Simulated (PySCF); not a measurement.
C₂H₇AlO (SMILES C[O][AlH][CH3]), singlet, geometry from GFN2-xTB (such geometries of metal compounds can be far from the true shape). Base run: CAMB3LYP/6-31G, polarisability in PySCF.

PySCF was given this input:
```python
from pyscf import gto, scf, dft
from pyscf.prop import polarizability

mol = gto.M(
    atom='''
Al   -0.537485    0.520755    0.380482
H    -2.048435    0.620966    0.616850
C     0.762295    1.871223    1.057546
H     1.501327    1.429876    1.734443
H     0.266985    2.676165    1.604962
H     1.333831    2.337132    0.247945
O    -0.114477   -0.816681   -0.487025
C     0.222823   -1.957066   -1.223050
H     0.135717   -1.750324   -2.292498
H     1.250610   -2.254978   -1.002738
H    -0.447621   -2.780149   -0.966004
''',
    basis='6-31g',
    charge=0,
    spin=0,
    verbose=3,
)

mf = dft.RKS(mol)
mf.xc = 'camb3lyp'
mf.kernel()
alpha = mf.Polarizability().polarizability()[2, 2]
print('alpha_zz =', alpha)
```

Variants of this job, named by their change:

| change | alpha_zz (bohr³) | basis functions | core-seconds (rough) |
|---|---|---|---|
| base | 40.89 | 54 | 30 |
| finite field (a.u.) = 0.05; conv_tol = 1e-11 | 42.19 | 54 | 50 |
| functional = pbe | … | 54 | 10 |
| functional = hf | 37.49 | 54 | 1 |
| finite field (a.u.) = 2e-4; conv_tol = 1e-6 | 40.24 | 54 | 10 |
| functional = pbe0 | 41.77 | 54 | 10 |
| finite field (a.u.) = 0.02; conv_tol = 1e-11 | 41.08 | 54 | 50 |
| basis = STO-3G | 21.97 | 31 | 10 |
| finite field (a.u.) = 0.001; conv_tol = 1e-11 | 40.89 | 54 | 50 |
| finite field (a.u.) = 0.001; conv_tol = 1e-6 | 40.66 | 54 | 30 |
| basis = 6-31G* | 42.33 | 74 | 50 |
| basis = def2-SVP | … | … | 60 |

Task: Some entries are withheld; supply them.

Result: 
- functional = pbe, alpha_zz (bohr³): 44.28
- basis = def2-SVP, alpha_zz (bohr³): 43.36
- basis = def2-SVP, basis functions: 95

Finite-field rows take the second difference of the energy in a field along z; a small field with loose convergence shows SCF noise divided by the square of the field, and a large one adds hyperpolarisability.
